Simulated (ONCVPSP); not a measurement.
**Cutoff test, mercury (Hg), ONCV**

```
Element                 : mercury
Generator               : ONCVPSP 4.0.1
Type                    : optimised norm-conserving Vanderbilt (ONCV)
Functional              : PBE
Relativity              : scalar-relativistic
Frozen core             : [Xe] 4f14
Valence charge          : 12
Reference configuration : 5d10 6s2
Partial waves           : 6s: rc 1.75 bohr, ncon 3, nbas 8, qcut 3.5 1/bohr, 1 projector; p scattering state at 0.04 Ha: rc 1.95 bohr, ncon 4, nbas 8, qcut 3.9 1/bohr, 1 projector; 5d: rc 1.90 bohr, ncon 3, nbas 7, qcut 6.7 1/bohr, 2 projectors, debl 2.3 Ha
Local potential         : polynomial inside 1.10 bohr (lpopt 5, dvloc0 -1 Ha)
Core correction         : Teter function, fcfact 5.25, rcfact 1.65
```

Problem. For each optimised wave give the share of its norm inside rc, the residual kinetic energy above qcut (Ha) and the cutoffs (Ha) for errors of 10, 1, 0.1 and 0.01 mHa per electron.

Solution.

```csv
wave,norm inside rc,residual KE,10 mHa,1 mHa,0.1 mHa,0.01 mHa
6s,0.148,9.5e-04,3.4,6.0,64.0,78.1
p projector 1,0.090,6.0e-03,2.9,44.4,55.4,77.0
5d,0.785,2.6e-05,14.9,18.2,20.8,36.8
d projector 2,0.106,5.6e-05,14.9,18.7,22.0,34.5
```

The occupied waves need 18 Ha and 64 Ha for 1 and 0.1 mHa. Note: ghosts flagged at negative energy: s at -338.7 eV, p at -132.0 eV; GHOST(+) flagged for s at 10.6 eV. A true bound ghost makes a file unfit for plane-wave use. 4 of 4 tests not solved or not reliable.

Timing: the ONCVPSP run behind this took 5.3 s on one thread (processor not recorded).
